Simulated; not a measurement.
HBe, doublet, geometry from GFN2-xTB (such geometries of metal compounds can be far from the true shape) (the spin is typed, not shown lowest).

The program was given this input:
Input:
```yaml
crystal:
  periodic: [false, false, false]
  atoms:
    - {symbol: Be, position_ang: [-0.00000000, -0.00000000, -0.26243405]}
    - {symbol: H, position_ang: [0.00000000, 0.00000000, 1.04973619]}
basis:
  gaussian:
    orbitals: cc-pVQZ
hamiltonian:
  xc: pbe
magnetization: {spin_polarized: true, initial_magnetization: 1}
```

Question: Give the number of basis functions at the level PBE/cc-pVQZ.

Answer: 85

Question: Estimate the <S^2> that PBE/cc-pVQZ returns for this input.

Answer: 0.751
